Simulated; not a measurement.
Species: Rn LX. Configuration: [Ar] 3d9 (the NIST ground configuration).

All-electron calculation, scalar-relativistic Kohn-Sham, LDA (Slater exchange, VWN5 correlation), spin-polarised, spherical densities, finite nucleus; open shells are filled with parallel spins first (spin-orbit coupling, left out, can overturn this in heavy ions); Fermi nuclear charge, rms radius 5.6915 fm. Program: a radial shooting solver on a logarithmic mesh with Libxc functionals.

Energy parts (eV):
total: -558168.86
kinetic: 649488.14
electron-nucleus: -1285959.22
Hartree: 85566.84
exchange-correlation: -7264.62

Orbitals (lengths in bohr, moments of r in powers of bohr; <r^-3> diverges for s and p1/2):
orbital  occ.  eigenvalue (eV)  <r^-3>      <r^2>      <r>
1s up       1        -102179.6       -  0.0003156  0.01505
1s down     1        -102179.4       -  0.0003156  0.01505
2s up       1        -21557.47       -   0.004730  0.06312
2s down     1        -21552.49       -   0.004729  0.06311
2p up       3        -18852.92   36060   0.004087  0.05780
2p down     3        -18848.68   36070   0.004086  0.05779
3s up       1        -7785.925       -    0.02899   0.1593
3s down     1        -7780.258       -    0.02901   0.1594
3p up       3        -7011.303    9085    0.02989   0.1607
3p down     3        -7005.748    9076    0.02991   0.1608
3d up       5        -6314.822    1080    0.02423   0.1445
3d down     4        -6308.055    1079    0.02426   0.1446

The highest occupied level is 3d down at -6308.1 eV. The density falls to 0.001 e/bohr^3 at r = 0.55 bohr. The spin density at the nucleus is -38.32 e/bohr^3 (1s -10.04, 2s -81.27, 3s 52.98). The electron density at the nucleus is 4.048e+06 e/bohr^3 (large components only). Spin moment in Bohr magnetons: 1. For comparison, the ionisation energy in NIST's Atomic Spectra Database is 6318 eV (theoretical). In exact Kohn-Sham theory the highest level is minus the ionisation energy, but local and semilocal functionals leave it too shallow, through self-interaction and a potential that decays too fast; potentials with the right tail come closer. Summed over all electrons, <r^2> = 0.4902 bohr^2, which gives a Langevin (diamagnetic) susceptibility term of -0.388 x 10^-6 cm^3/mol.

Timing: the run behind this took 0.13 s on one thread (processor not recorded).
